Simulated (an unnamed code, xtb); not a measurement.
Molecule: Si₂H₃ (charge 0, doublet). It need not be the lowest isomer of its formula. SMILES: [Si][SiH3]

Atoms: Si1, Si2, H3, H4, H5. Bonds: Si1-Si2, Si2-H3, Si2-H4, Si2-H5.

Optimised bond lengths (Å) and angles (degrees) at several levels: GFN-FF with xtb; HF/def2-TZVP with the unnamed code; MP2/def2-TZVP with the unnamed code. All start from a Cs structure with H4 in the mirror plane. HF and MP2 use an unrestricted reference that is strongly spin-contaminated: its ⟨S²⟩ is 1.06 in the HF run and 1.02 in the MP2 run, well above the value for a pure doublet.

```
coordinate  GFN-FF  HF/def2-TZVP  MP2/def2-TZVP
----------  ------  ------------  -------------
Si1-Si2      2.245         2.398          2.393
Si2-H3       1.451         1.479          1.483
Si2-H4       1.451         1.483          1.495
Si1-Si2-H3   121.6         112.9          117.0
Si1-Si2-H4   121.4         106.0           98.5
```
